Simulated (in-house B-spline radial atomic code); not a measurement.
**Binding energies in Rf IV (Rf3+)**

NIST's tabulated ground configuration is [Rn] 5f14 7s1; each binding energy is the energy of the ion with one electron taken from that subshell, relaxed, less that of the parent. Level of theory: Dirac-Hartree-Fock, average of configuration, Fermi nucleus of rms radius 5.95324 fm; calculated with a B-spline radial code for spherical atoms. Energies include first-order Breit, QED and recoil terms.

```json
{"subshell": "2p1/2", "X-ray name": "L2", "binding energy (eV)": "30008.6", "-ε (eV)": "30262.8", "relaxation (eV)": "78.7"}
{"subshell": "2p3/2", "X-ray name": "L3", "binding energy (eV)": "22907.2", "-ε (eV)": "23065.0", "relaxation (eV)": "69.5"}
{"subshell": "3p1/2", "X-ray name": "M2", "binding energy (eV)": "7766.8", "-ε (eV)": "7848.6", "relaxation (eV)": "44.1"}
{"subshell": "3d3/2", "X-ray name": "M4", "binding energy (eV)": "5364.1", "-ε (eV)": "5420.9", "relaxation (eV)": "43.3"}
{"subshell": "3d5/2", "X-ray name": "M5", "binding energy (eV)": "5051.4", "-ε (eV)": "5102.6", "relaxation (eV)": "41.7"}
{"subshell": "4p1/2", "X-ray name": "N2", "binding energy (eV)": "2088.2", "-ε (eV)": "2119.4", "relaxation (eV)": "21.7"}
{"subshell": "4p3/2", "X-ray name": "N3", "binding energy (eV)": "1614.9", "-ε (eV)": "1638.0", "relaxation (eV)": "19.0"}
{"subshell": "4d3/2", "X-ray name": "N4", "binding energy (eV)": "1277.8", "-ε (eV)": "1299.8", "relaxation (eV)": "19.6"}
{"subshell": "4d5/2", "X-ray name": "N5", "binding energy (eV)": "1195.9", "-ε (eV)": "1216.1", "relaxation (eV)": "18.8"}
{"subshell": "4f5/2", "X-ray name": "N6", "binding energy (eV)": "750.8", "-ε (eV)": "771.1", "relaxation (eV)": "20.2"}
{"subshell": "4f7/2", "X-ray name": "N7", "binding energy (eV)": "728.2", "-ε (eV)": "747.6", "relaxation (eV)": "19.8"}
{"subshell": "5p1/2", "X-ray name": "O2", "binding energy (eV)": "488.9", "-ε (eV)": "500.4", "relaxation (eV)": "9.1"}
{"subshell": "5p3/2", "X-ray name": "O3", "binding energy (eV)": "364.6", "-ε (eV)": "372.8", "relaxation (eV)": "7.4"}
{"subshell": "5d3/2", "X-ray name": "O4", "binding energy (eV)": "227.7", "-ε (eV)": "234.6", "relaxation (eV)": "6.6"}
{"subshell": "5d5/2", "X-ray name": "O5", "binding energy (eV)": "209.3", "-ε (eV)": "215.4", "relaxation (eV)": "6.1"}
{"subshell": "6p1/2", "X-ray name": "P2", "binding energy (eV)": "84.89", "-ε (eV)": "86.98", "relaxation (eV)": "1.71"}
{"subshell": "6p3/2", "X-ray name": "P3", "binding energy (eV)": "62.66", "-ε (eV)": "63.77", "relaxation (eV)": "1.02"}
{"subshell": "5f5/2", "X-ray name": "-", "binding energy (eV)": "53.58", "-ε (eV)": "57.46", "relaxation (eV)": "4.04"}
{"subshell": "5f7/2", "X-ray name": "-", "binding energy (eV)": "50.68", "-ε (eV)": "54.25", "relaxation (eV)": "3.79"}
{"subshell": "7s", "X-ray name": "-", "binding energy (eV)": "30.54", "-ε (eV)": "30.70", "relaxation (eV)": "0.08"}
```

Relaxation = -ε minus the binding energy without Breit, QED and recoil terms.

Emission lines follow as differences of binding energies, with λ = 12398.42 eV·Å / E:

```json
{"line": "L3-M5", "holes": "2p3/2 → 3d5/2", "energy (eV)": "17855.8", "wavelength (Å)": "0.69436"}
{"line": "L2-M4", "holes": "2p1/2 → 3d3/2", "energy (eV)": "24644.5", "wavelength (Å)": "0.50309"}
{"line": "L2-N4", "holes": "2p1/2 → 4d3/2", "energy (eV)": "28730.8", "wavelength (Å)": "0.43154"}
{"line": "M5-N7", "holes": "3d5/2 → 4f7/2", "energy (eV)": "4323.2", "wavelength (Å)": "2.8679"}
{"line": "M4-N6", "holes": "3d3/2 → 4f5/2", "energy (eV)": "4613.3", "wavelength (Å)": "2.6875"}
```

Task: What does it cost to remove both a 4p3/2 and a 4f7/2 electron?

Result: 2386.1 eV, which is 42.93 eV more than the two single binding energies together.

Task: What does it cost to remove both a 5p1/2 and a 5d5/2 electron?

Result: 721.9 eV, which is 23.73 eV more than the two single binding energies together.

Task: What does it cost to remove both a 5d3/2 and a 5f7/2 electron?

Result: 299.15 eV, which is 20.72 eV more than the two single binding energies together.

Time and hardware: 41 timed runs behind this took 1.6 to 3.3 s of wall time each (median 1.9 s), on one thread (processor not recorded).
